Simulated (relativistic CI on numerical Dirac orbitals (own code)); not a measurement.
Slater and spin-orbit integrals, No⁹⁷⁺

Computed by Dirac-Coulomb-Breit CI, orbitals from a KLI potential per configuration, model QED (radiative potential, 1s self-energy scaled to tabulated hydrogen-like ionisation energies), unscaled Slater integrals (own radial code, finite nucleus).

Slater integrals F^k, G^k are unscaled and averaged over j, outside the closed core 1s2; ζ comes from projecting the Hamiltonian with its Breit term on Σ l·s of the shell.

- 2s²2p: ζ(2p) = 3.7112e+07 cm⁻¹; <r>(2p) = 0.04392, <r^2>(2p) = 0.002405 (bohr units).
- 2s2p²: F^2(2p,2p) = 2.0576e+06, G^1(2s,2p) = 2.3255e+06, ζ(2p) = 3.7095e+07 cm⁻¹; <r>(2s) = 0.04641, <r^2>(2s) = 0.00262, <r>(2p) = 0.04393, <r^2>(2p) = 0.002405 (bohr units).
- 2p³: F^2(2p,2p) = 2.0562e+06, ζ(2p) = 3.708e+07 cm⁻¹; <r>(2p) = 0.04396, <r^2>(2p) = 0.002409 (bohr units).

Averages of the first 10 configurations, taken without configuration mixing, which lowers the lowest level and can move excited configurations by several eV; other configurations of the list can lie among them:

```
Configuration  Parity  States  Average energy above the lowest level (eV)
        2s²2p     odd       6                                      4602.3
        2s2p²    even      30                                      9629.0
          2p³     odd      20                                     14754.7
        2s²3s    even       2                                     23699.9
        2s²3p     odd       6                                     25208.2
        2s²3d    even      10                                     26241.3
        2p²3s    even      30                                     33772.0
        2p²3p     odd      90                                     35256.2
        2p²3d    even     150                                     36291.9
       2s2p3s     odd      24                                     28686.2
```

The run behind this took 0.42 s (wall time) on one thread (processor not recorded).
